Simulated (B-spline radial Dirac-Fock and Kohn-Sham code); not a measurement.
**How the binding energies of No³⁺ add up**

System: No³⁺, configuration [Rn] 5f12 6d1 (not the ground configuration); nuclear rms radius 5.8989 fm (A = 259).

The run's input, task.json:

```json
{"items": [{
  "Z": 102,
  "q": 3,
  "cfg": [[1, 0, 2], [2, 0, 2], [2, 1, 6], [3, 0, 2], [3, 1, 6], [3, 2, 10], [4, 0, 2], [4, 1, 6], [4, 2, 10], [4, 3, 14], [5, 0, 2], [5, 1, 6], [5, 2, 10], [5, 3, 12], [6, 0, 2], [6, 1, 6], [6, 2, 1]],
  "A": 259,
  "rrms": 5.8989,
  "do": ["binding"]
}]}
```

Launch: `python xray_run.py task.json out`

Method: relaxed Dirac-Fock hole states (ΔSCF) with Breit and QED corrections and a finite nucleus. Computed with a radial finite-basis atomic code. No correlation. Energies are counted from the vacuum level. Subshells whose hole state is unreliable or did not converge are left out.

All terms are in eV, carry their sign (relaxation lowers the binding energy) and add up to the binding energy; ⟨r⟩ is the mean radius of the orbital in the initial state.

```csv
subshell,−ε (Koopmans),relaxation,Gaunt,retardation,self-energy,vacuum polarisation,binding energy,⟨r⟩ (bohr)
K,150427.1,-116.73,-768.33,74.92,-527.35,155.25,149244.9,0.012
L1,29504.0,-70.21,-99.32,8.09,-93.12,27.00,29276.5,0.048
L2,28538.9,-76.95,-165.58,14.11,-13.67,4.68,28301.5,0.038
L3,22047.1,-68.36,-98.18,24.89,-8.69,-0.74,21896.0,0.050
M1,7805.8,-41.01,-20.72,1.79,-21.88,6.44,7730.4,0.125
M2,7362.1,-42.94,-33.95,2.28,-3.83,1.25,7284.9,0.117
M3,5813.4,-38.19,-19.57,5.23,-2.44,-0.23,5758.2,0.138
M4,5131.5,-42.36,-14.98,1.54,1.22,-0.26,5076.7,0.118
M5,4840.7,-40.89,-10.62,1.68,0.51,-0.24,4791.2,0.124
N1,2178.9,-20.61,-5.10,0.45,-6.06,1.80,2149.4,0.270
N2,1970.7,-20.93,-8.42,0.53,-0.96,0.34,1941.3,0.267
N3,1541.8,-18.40,-4.35,1.32,-0.60,-0.08,1519.7,0.305
N4,1216.0,-18.93,-2.70,0.23,0.37,-0.08,1194.9,0.298
N5,1140.3,-18.23,-1.61,0.28,0.19,-0.08,1120.9,0.309
O1,551.0,-9.09,-1.24,0.10,-1.64,0.49,539.6,0.550
O2,462.0,-8.77,-2.00,0.11,-0.22,0.08,451.2,0.566
O3,350.0,-7.22,-0.91,0.31,-0.13,-0.03,342.0,0.644
O4,217.7,-6.38,-0.39,0.03,0.10,-0.02,211.1,0.702
O5,200.7,-5.94,-0.15,0.04,0.06,-0.02,194.7,0.729
"O6,7",50.87,-3.71,0.17,-0.03,0.06,-0.01,47.34,0.984
P1,111.1,-1.90,-0.23,0.01,-0.35,0.11,108.7,1.201
P2,80.94,-1.63,-0.33,0.01,-0.04,0.02,78.97,1.308
P3,60.56,-1.00,-0.12,0.05,-0.01,-0.01,59.47,1.547
"P4,5",29.71,-0.25,0.00,0.00,0.01,0.00,29.46,2.249
```

For the deepest level, K (1s), the Breit terms make up -0.465 % of the binding energy, QED -0.249 % and orbital relaxation -0.078 %.
